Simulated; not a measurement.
Trial structure: [HfI3]+ (intended: SMILES [I][Hf+]([I])[I]), every atom displaced at random, sigma 0.10 A.

```xyz
4

Hf     0.1361    -0.0463     0.0514
I     -2.2450    -1.6602    -0.4584
I      0.0292     2.4188    -1.2170
I      2.0797    -0.7124     1.6240
```
Charge +1, spin multiplicity 1.

Level of theory: PBE0/def2-TZVP with def2 ECPs, restricted as run.

After 7 energy evaluations the energy has fallen by 69.4 kJ/mol and the intended bonds are there. The end point (C3v): minimum.

Final geometry:
```xyz
4

Hf     0.2846    -0.2474    -0.4774
I     -2.0262    -1.4390    -0.2037
I     -0.0358     2.3028    -0.9558
I      1.7774    -0.6166     1.6369
```

Spin–orbit coupling is left out, which matters for heavy atoms. Bonds are judged by distance (1.2 times the sum of covalent radii, 1.32 for bridging hydrogen, 1.5 where pieces are held stiffly; atoms across a flat four-ring of two O, N, S or halogen bridges, and doubly bridged s-block atoms, are not joined).
